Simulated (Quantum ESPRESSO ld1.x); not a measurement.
All-electron atom: the uranium ion U59+ in [Ar] 3d10 4s2 4p3.

Method: scalar-relativistic Kohn-Sham, LDA (Slater exchange, Perdew-Zunger correlation), spin-polarised, spherical densities, point nucleus; open shells are filled with parallel spins first; computed with ld1.x of Quantum ESPRESSO 7.5.

Energy parts (eV):
total: -682979.6
kinetic: 816954.3
electron-nucleus: -1605750.7
Hartree: 114497.6
exchange-correlation: -8680.7

Orbitals (lengths in bohr, moments of r in powers of bohr):
orbital,occ.,eigenvalue (eV),<r^4>
1s up,1,-119527,1.954e-07
1s down,1,-119522,1.954e-07
2s up,1,-25155.1,0.00002658
2s down,1,-25152.2,0.00002658
2p up,3,-21483.6,0.00002415
2p down,3,-21479.7,0.00002415
3s up,1,-8774.29,0.0008778
3s down,1,-8769.99,0.0008760
3p up,3,-7744.68,0.001019
3p down,3,-7739.88,0.001016
3d up,5,-6892.01,0.0007552
3d down,5,-6887.68,0.0007525
4s up,1,-4275.96,0.01210
4s down,1,-4258.21,0.01209
4p up,3,-3889.63,0.01465
4p down,0,-3871.72,0.01467

The highest occupied level is 4p up at -3889.6 eV. For comparison, the ionisation energy in NIST's Atomic Spectra Database is 3827 eV (theoretical). In exact Kohn-Sham theory the highest level is minus the ionisation energy; the functional's error, spin-orbit coupling or QED terms that a run lacks, the filling of open shells and the uncertainty of a tabulated value can all part the two. The density falls to 0.001 e/bohr^3 at r = 0.76 bohr.

Beside tabulated values, note that scalar-relativistic runs lack spin-orbit coupling.

Time and hardware: the run behind this needed 0.76 s (wall time) on one thread (processor not recorded).
